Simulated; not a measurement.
Reactions of C₂H₆O₂Se (`COC(O)[SeH]`).

Isolated molecules relaxed with PBE0-D4/def2-TZVP; ΔE leaves out vibrations. CBS: MP2 limit from def2 TZ/QZ plus the TZ coupled-cluster correction, frozen cores. This one scheme is used for every species, atoms too. DFT in def2-TZVPP. Open shells (•) are unrestricted, without spin–orbit coupling. Spin–orbit coupling would lower the free atoms: a little for C, O; clearly for Se. Elements past krypton have def2 core potentials. Bonds to Ge, Hf, In, Se are less sure, by a few kJ/mol each and by 10 to 20 or more in all where they break to atoms, as the def2 sets lack core-valence functions. Scalar relativity is left out up to krypton. One conformer a species, not always the lowest.

```csv
reaction,PBE-D4 (kcal/mol),ωB97M-V (kcal/mol),CCSD(T)/CBS(def2) (kcal/mol)
`COC(O)[SeH]` + `N=C=S` → `CN=C=S` + `OC(O)[SeH]`,-6.9,-5.2,-5.6
`COC(O)[SeH]` + `O[SiH2][SiH3]` → `O[SiH2][SiH2][SeH]` + `COCO`,-27.7,-28.2,-28.7
`COC(O)[SeH]` → 2 C• + 6 H• + 2 O• + Se•,970.0,943.7,945.4
`COC(O)[SeH]` → `[CH2]` (triplet) + `OC(O)[SeH]`,95.0,95.3,94.3
`COC(O)[SeH]` + `SC1=NC1` → `[SeH]C1=NC1` + `COC(O)S`,0.5,-0.3,-0.2
`COC(O)[SeH]` + `[SH][Ge][Cl]` → `C[S][Ge][Cl]` + `OC(O)[SeH]`,-9.7,-6.9,-8.0
`COC(O)[SeH]` + `[OH][Hf]([F])([Cl])[Cl]` → `[OH][Hf]([F])([Cl])[SeH]` + `COC(O)Cl`,11.8,12.6,12.6
`COC(O)[SeH]` + `[Cl][InH2]` → `[SeH][InH2]` + `COC(O)Cl`,-0.5,0.3,0.5
`COC(O)[SeH]` + PH₃ → `P[SeH]` + `COCO`,-15.7,-15.7,-15.9
`COC(O)[SeH]` + HCl → `COC(O)Cl` + H₂Se,-2.0,-2.6,-1.2
```

Largest T1 diagnostic: 0.019, for `N=C=S`.

Wall-clock times of runs on species here (2 to 11 atoms): PBE-D4/def2-TZVPP single point (22 runs), 0.25 to 4.3 s each; PBE0-D4/def2-TZVP vibrational analysis (18 runs), 1.5 s to 2.9 min each. They ran on 2 to 4 threads of various AMD EPYC, Arm Neoverse and Intel Xeon processors (where recorded). Some hosts were shared, so the times are rough. The program was a development build.
